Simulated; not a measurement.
Reactions of AlH5OSi, SMILES `[OH][AlH][SiH3]`.

Calculated with an electronic-structure code (gas phase, PBE0-D4/def2-TZVP geometries, no zero-point term in ΔE). CBS: MP2 limit from def2 TZ/QZ plus the TZ coupled-cluster correction, frozen cores. This one scheme is used for every species. Elements past krypton have def2 core potentials. For Se, Sn outer-core shells are correlated without core-valence functions, which leaves a few kJ/mol of doubt a bond. Scalar relativity is left out up to krypton. One conformer a species, not always the lowest.

```json
{"reaction": "`[OH][AlH][SiH3]` + `COCC=N` → `CO[CH2][AlH][SiH3]` + `N=CO`", "CCSD/CBS(def2) (eV)": "1.61", "CCSD(T)/CBS(def2) (eV)": "1.58"}
{"reaction": "`[OH][AlH][SiH3]` + `C[O][Zn][OH]` → `C[O][Zn][O][SiH3]` + `[OH][AlH2]`", "CCSD/CBS(def2) (eV)": "-1.09", "CCSD(T)/CBS(def2) (eV)": "-1.05"}
{"reaction": "`[OH][AlH][SiH3]` + `C#CS` → `[OH][AlH][C]#CS` + SiH₄", "CCSD/CBS(def2) (eV)": "-0.73", "CCSD(T)/CBS(def2) (eV)": "-0.74"}
{"reaction": "`[OH][AlH][SiH3]` + `[SnH4]` → `[SiH3][AlH][SnH3]` + H₂O", "CCSD/CBS(def2) (eV)": "0.93", "CCSD(T)/CBS(def2) (eV)": "0.91"}
{"reaction": "`[OH][AlH][SiH3]` + `OC(S)S` → `OC(S)S[SiH3]` + `[OH][AlH2]`", "CCSD/CBS(def2) (eV)": "-0.54", "CCSD(T)/CBS(def2) (eV)": "-0.55"}
{"reaction": "`[OH][AlH][SiH3]` + `N[Si](N)(O)O` → `N[Si](N)(O)O[SiH3]` + `[OH][AlH2]`", "CCSD/CBS(def2) (eV)": "-1.06", "CCSD(T)/CBS(def2) (eV)": "-1.04"}
{"reaction": "`[OH][AlH][SiH3]` + `N[SiH2][SeH]` → `N[SiH]([SiH3])[SeH]` + `[OH][AlH2]`", "CCSD/CBS(def2) (eV)": "0.12", "CCSD(T)/CBS(def2) (eV)": "0.11"}
{"reaction": "`[OH][AlH][SiH3]` + `COCOC=O` → `CO[CH2][AlH][OH]` + `O=CO[SiH3]`", "CCSD/CBS(def2) (eV)": "-1.07", "CCSD(T)/CBS(def2) (eV)": "-1.07"}
{"reaction": "`[OH][AlH][SiH3]` + `CN[SiH](N)[SiH3]` → `C[NH][AlH][OH]` + `N[SiH]([SiH3])[SiH3]`", "CCSD/CBS(def2) (eV)": "-0.29", "CCSD(T)/CBS(def2) (eV)": "-0.29"}
{"reaction": "`[OH][AlH][SiH3]` + `O[SiH2]N[SiH3]` → `O[SiH]([SiH3])N[SiH3]` + `[OH][AlH2]`", "CCSD/CBS(def2) (eV)": "0.17", "CCSD(T)/CBS(def2) (eV)": "0.15"}
```

Largest T1 diagnostic: 0.017, for `C[O][Zn][OH]`.

Wall-clock times of runs on species here (3 to 15 atoms): PBE0-D4/def2-TZVP relaxation (27 runs), 0.8 s to 1.7 min each on 2 to 4 threads, plus one NVIDIA H100 GPU for 4 of the runs; PBE0-D4/def2-TZVP vibrational analysis (20 runs), 0.8 s to 3.9 min each on 2 to 4 threads, plus one NVIDIA H100 GPU for one of the runs. They ran on various AMD EPYC, Arm Neoverse and Intel Xeon processors (where recorded). Some hosts and some GPUs were shared, and the program was a development build.
